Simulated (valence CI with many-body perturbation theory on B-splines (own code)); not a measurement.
**Energy levels of Mc110+**

Calculated by relativistic CI+MBPT: three valence electrons over a frozen Dirac-Fock core [He], a basis of 11 s, 11 p, 10 d, 8 f, 5 g, 2 h functions for each j, with the one-electron correlation potential Σ1, the two-electron term Σ2, the three-electron term Σ3, Breit, model QED; selected CI, second order for the rest, scaled by the run's own slope (own B-spline code, finite nucleus).

No measured spectrum was set against this ion. As an estimate, large intervals hold to a few tenths of a per cent, small ones and those within an open d or f shell to about a per cent. The start configuration was taken from a lighter ion of the sequence.

Levels 46 to 90 of 226, with energies above the lowest level, (2s^2 2p1/2) J=1/2. "Leading %" is the weight of the configuration and term that name the level; weights of strongly mixed levels are sums over their largest components and can fall short, so below about 35 % the name and the second component can differ from the true leading terms, or belong to a minority configuration. In the jj column 3d3/2^4 stands for four electrons in 3d with j = 3/2.

| No. | Configuration | Term | J | E (Ry) | Leading % | Leading jj | g |
| --- | --- | --- | --- | --- | --- | --- | --- |
| 46 | 2s2p4s | ⁴P° | 1/2 | 3314.4 | 82 | 2s 2p1/2 4s (100 %) | 2.278 |
| 47 | 2s2p4s | ⁴P° | 3/2 | 3316.9 | 56 | 2s 2p1/2 4s (100 %) | 1.447 |
| 48 | 2s2p4p | ⁴D | 1/2 | 3317.1 | 70 | 2s 2p1/2 4p1/2 (100 %) | 0.265 |
| 49 | 2s2p4s | ²P° | 1/2 | 3318.4 | 93 | 2s 2p1/2 4s (100 %) | 0.614 |
| 50 | 2s2p4p | ⁴D | 3/2 | 3319.5 | 38 | 2s 2p1/2 4p1/2 (100 %) | 1.001 |
| 51 | 2s2p4p | ⁴P | 1/2 | 3322.0 | 42 | 2s 2p1/2 4p1/2 (100 %) | 1.738 |
| 52 | 2p²4s | ⁴P | 1/2 | 3353.0 | 44 | 2p1/2^2 4s (97 %) | 1.969 |
| 53 | 2p²4p | ²P° | 1/2 | 3355.3 | 48 | 2p1/2^2 4p1/2 (97 %) | 0.632 |
| 54 | 2s²4p | ²P° | 3/2 | 3420.0 | 97 | 2s^2 4p3/2 (97 %) | 1.311 |
| 55 | 2s²4d | ²D | 3/2 | 3422.6 | 97 | 2s^2 4d3/2 (97 %) | 0.776 |
| 56 | 2s2p4p | ⁴P | 3/2 | 3437.0 | 31 | 2s 2p1/2 4p3/2 (100 %) | 1.364 |
| 57 | 2s2p4d | ⁴F° | 3/2 | 3439.2 | 56 | 2s 2p1/2 4d3/2 (100 %) | 0.686 |
| 58 | 2s2p4p | ²D | 5/2 | 3439.5 | 44 | 2s 2p1/2 4p3/2 (100 %) | 1.260 |
| 59 | 2s2p4p | ²D | 3/2 | 3439.7 | 40 | 2s 2p1/2 4p3/2 (100 %) | 1.224 |
| 60 | 2s2p4p | ²P | 1/2 | 3439.8 | 45 | 2s 2p1/2 4p3/2 (100 %) | 1.394 |
| 61 | 2s2p4d | ²F° | 5/2 | 3441.6 | 40 | 2s 2p1/2 4d3/2 (100 %) | 0.942 |
| 62 | 2s2p4d | ²D° | 3/2 | 3442.2 | 29 | 2s 2p1/2 4d3/2 (100 %) | 0.979 |
| 63 | 2s2p4d | ⁴D° | 1/2 | 3442.5 | 51 | 2s 2p1/2 4d3/2 (100 %) | 0.503 |
| 64 | 2s²4d | ²D | 5/2 | 3447.2 | 97 | 2s^2 4d5/2 (97 %) | 1.179 |
| 65 | 2s²4f | ²F° | 5/2 | 3448.1 | 97 | 2s^2 4f5/2 (97 %) | 0.835 |
| 66 | 2s²4f | ²F° | 7/2 | 3459.3 | 97 | 2s^2 4f7/2 (97 %) | 1.122 |
| 67 | 2s2p4d | ⁴D° | 5/2 | 3463.9 | 29 | 2s 2p1/2 4d5/2 (100 %) | 1.238 |
| 68 | 2s2p4f | ⁴G | 5/2 | 3464.6 | 42 | 2s 2p1/2 4f5/2 (100 %) | 0.843 |
| 69 | 2s2p4d | ²F° | 7/2 | 3466.3 | 44 | 2s 2p1/2 4d5/2 (100 %) | 1.181 |
| 70 | 2s2p4d | ²F° | 5/2 | 3466.7 | 36 | 2s 2p1/2 4d5/2 (100 %) | 1.119 |
| 71 | 2s2p4d | ²P° | 3/2 | 3466.9 | 40 | 2s 2p1/2 4d5/2 (99 %) | 1.174 |
| 72 | 2s2p4f | ²G | 7/2 | 3467.2 | 42 | 2s 2p1/2 4f5/2 (100 %) | 0.935 |
| 73 | 2s2p4f | ⁴G | 5/2 | 3467.3 | 32 | 2s 2p1/2 4f5/2 (100 %) | 0.867 |
| 74 | 2s2p4f | ⁴F | 3/2 | 3467.5 | 45 | 2s 2p1/2 4f5/2 (100 %) | 0.695 |
| 75 | 2p²4p | ²P° | 3/2 | 3475.1 | 37 | 2p1/2^2 4p3/2 (96 %) | 1.310 |
| 76 | 2s2p4f | ⁴D | 7/2 | 3475.8 | 26 | 2s 2p1/2 4f7/2 (100 %) | 1.133 |
| 77 | 2p²4d | ²D | 3/2 | 3477.1 | 44 | 2p1/2^2 4d3/2 (97 %) | 0.776 |
| 78 | 2s2p4f | ²G | 9/2 | 3478.3 | 44 | 2s 2p1/2 4f7/2 (100 %) | 1.136 |
| 79 | 2s2p4f | ²F | 7/2 | 3478.5 | 31 | 2s 2p1/2 4f7/2 (100 %) | 1.115 |
| 80 | 2s2p4f | ²D | 5/2 | 3478.6 | 42 | 2s 2p1/2 4f7/2 (100 %) | 1.104 |
| 81 | 2s2p3s | ⁴P° | 5/2 | 3479.1 | 100 | 2s 2p3/2 3s (100 %) | 1.502 |
| 82 | 2s2p3s | ²P° | 3/2 | 3483.8 | 72 | 2s 2p3/2 3s (100 %) | 1.326 |
| 83 | 2s2p3p | ²D | 5/2 | 3489.8 | 44 | 2s 2p3/2 3p1/2 (99 %) | 1.235 |
| 84 | 2s2p3p | ⁴P | 3/2 | 3490.7 | 44 | 2s 2p3/2 3p1/2 (99 %) | 1.554 |
| 85 | 2s2p3s | ²P° | 1/2 | 3493.5 | 89 | 2s 2p3/2 3s (100 %) | 0.800 |
| 86 | 2s2p3s | ²P° | 3/2 | 3495.3 | 83 | 2s 2p3/2 3s (99 %) | 1.326 |
| 87 | 2p²4d | ²D | 5/2 | 3501.7 | 38 | 2p1/2^2 4d5/2 (97 %) | 1.179 |
| 88 | 2p²4f | ²F° | 5/2 | 3502.2 | 43 | 2p1/2^2 4f5/2 (97 %) | 0.835 |
| 89 | 2s2p3p | ²P | 1/2 | 3502.8 | 44 | 2s 2p3/2 3p1/2 (94 %) | 1.244 |
| 90 | 2s2p3p | ²D | 3/2 | 3503.0 | 58 | 2s 2p3/2 3p1/2 (96 %) | 0.925 |

Cost: the calculation behind this took 1.8 min (wall time) on one thread of AMD EPYC 7R43 (Zen 3). The host was shared with other jobs, which can slow a run.
